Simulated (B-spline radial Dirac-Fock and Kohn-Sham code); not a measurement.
## X-ray scattering factor of Ra⁸²⁺

System: Ra⁸²⁺, 1s2 2s2 2p2.

Model: Dirac-Fock orbitals of the configuration average with a finite nucleus. Program: a radial B-spline solver. f₀ is the Fourier transform of the spherical electron density, S the Waller-Hartree incoherent function, and s = sin θ/λ.

| s (Å⁻¹) | f₀ | S |
| --- | --- | --- |
| 0 | 6.000 | 0.000 |
| 0.05 | 6.000 | 0.000 |
| 0.1 | 5.999 | 0.002 |
| 0.15 | 5.997 | 0.004 |
| 0.2 | 5.995 | 0.007 |
| 0.25 | 5.993 | 0.011 |
| 0.3 | 5.989 | 0.016 |
| 0.35 | 5.986 | 0.021 |
| 0.4 | 5.981 | 0.028 |
| 0.45 | 5.976 | 0.035 |
| 0.5 | 5.971 | 0.043 |
| 0.6 | 5.958 | 0.062 |
| 0.7 | 5.943 | 0.084 |
| 0.8 | 5.926 | 0.110 |
| 0.9 | 5.906 | 0.138 |
| 1 | 5.885 | 0.170 |
| 1.1 | 5.861 | 0.204 |
| 1.2 | 5.835 | 0.242 |
| 1.4 | 5.777 | 0.326 |
| 1.6 | 5.712 | 0.419 |
| 1.8 | 5.639 | 0.523 |
| 2 | 5.559 | 0.635 |
| 2.5 | 5.333 | 0.944 |
| 3 | 5.077 | 1.283 |
| 3.5 | 4.799 | 1.635 |
| 4 | 4.510 | 1.985 |
| 5 | 3.926 | 2.636 |
| 6 | 3.380 | 3.182 |

f₀ starts at the number of electrons, 6. The sum of ⟨r²⟩ over the electrons is 0.01587 bohr².

Values without a named source are computed, but for edge energies of neutral atoms, which are taken from tables.
